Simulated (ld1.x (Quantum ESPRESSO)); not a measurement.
# PBE ultrasoft dataset for platinum, fully relativistic all-electron reference.

ld1.x (Quantum ESPRESSO) 7.5 input, shortened:

```
&input
   title='Pt', zed=78., rel=2, dft='PBE', iswitch=3,
   config='[Xe] 4f14 5d10 6s0 6p0', rel_dist='average'
 /
 &inputp
   pseudotype=3, tm=.true., lloc=-1, rcloc=1.75,
   nlcc=.false.,
   which_augfun='PSQ', rmatch_augfun_nc=.true.
 /
6
5S  1  0   2.00   0.00  1.25  1.65  0.0
6S  2  0   0.00   0.00  1.25  1.65  0.0
5P  2  1   6.00   0.00  1.45  1.90  0.0
6P  3  1   0.00   0.00  1.45  1.90  0.0
5D  3  2  10.00   0.00  1.85  2.10  0.0
5D  3  2   0.00   2.25  1.85  2.10  0.0
 &test
   configts(1)='5s2 5p6 5d10 6s0 6p0'
 /
```

Open shells are filled in proportion to 2j + 1 (rel_dist='average').

All-electron outer shells of the reference configuration (PBE, scalar-relativistic, ld1.x):

```csv
shell,level (eV),outermost node (bohr),outermost maximum (bohr)
4d,-304.35,0.20,0.42
5s,-99.40,0.49,0.87
4f,-67.59,–,0.38
5p,-53.73,0.53,0.98
6s,-4.89,1.15,2.44
5d,-4.46,0.57,1.28
6p,-0.56,1.37,4.03
```

Question: Is the overlap operator S = 1 + Σ q|β⟩⟨β| positive definite (Bessel basis up to 400 Ry)?

Answer: No: its lowest eigenvalue is -53.012, in the p1/2 channel, so the generalised eigenproblem breaks down once the basis is large enough.

Test run stopped at test 1 of 7 (negative rho).

The ghost test of this file was not conclusive. Its overlap operator is not positive definite in a basis up to 400 Ry (lowest eigenvalue p1/2 -53.01, p3/2 -1.11, d3/2 -0.84, d5/2 -1.64), so the file is unfit for use: the generalised eigenproblem breaks down once the basis is large enough, and its test numbers describe a broken file.

Time and hardware: the run behind this needed 2 s on one thread (processor not recorded).
